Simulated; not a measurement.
Values are calculated unless marked as measured or tabulated.
All-electron atom: Rn LXXXIII in [He] 2s2.

Level of theory: scalar-relativistic Kohn-Sham, LB94 model potential, spin-polarised, spherical densities, finite nucleus; Fermi nuclear charge, rms radius 5.6915 fm (a radial shooting solver on a logarithmic mesh with Libxc functionals).

Energy parts (eV):
| part | energy |
|---|---|
| kinetic | 354103.23 |
| electron-nucleus | -638314.92 |
| Hartree | 6590.89 |
(The LB94 potential has no energy functional, so no total or exchange-correlation energy is given.)

Orbitals (lengths in bohr, moments of r in powers of bohr; r(90%) holds 90 % of the orbital's charge):
\begin{tabular}{lrrrr}
orbital & occ. & eigenvalue (eV) & <r^4> & r(90%) \\ \hline
1s & 2 & -109985.8 & 2.714e-07 & 0.0275 \\
2s & 2 & -27558.64 & 0.00003301 & 0.0945 \\
\end{tabular}

The highest occupied level is 2s at -27559 eV. For comparison, the ionisation energy in NIST's Atomic Spectra Database is 27490 eV (theoretical). In exact Kohn-Sham theory the highest level is minus the ionisation energy, but local and semilocal functionals leave it too shallow, through self-interaction and a potential that decays too fast; potentials with the right tail come closer. The electron density at the nucleus is 3.999e+06 e/bohr^3 (large components only). Summed over all electrons, <r^2> = 0.009414 bohr^2, which gives a Langevin (diamagnetic) susceptibility term of -0.00746 x 10^-6 cm^3/mol.

Beside tabulated values, note that scalar-relativistic runs lack spin-orbit coupling.

The calculation behind this needed 0.1 s (wall time) on one thread (processor not recorded).
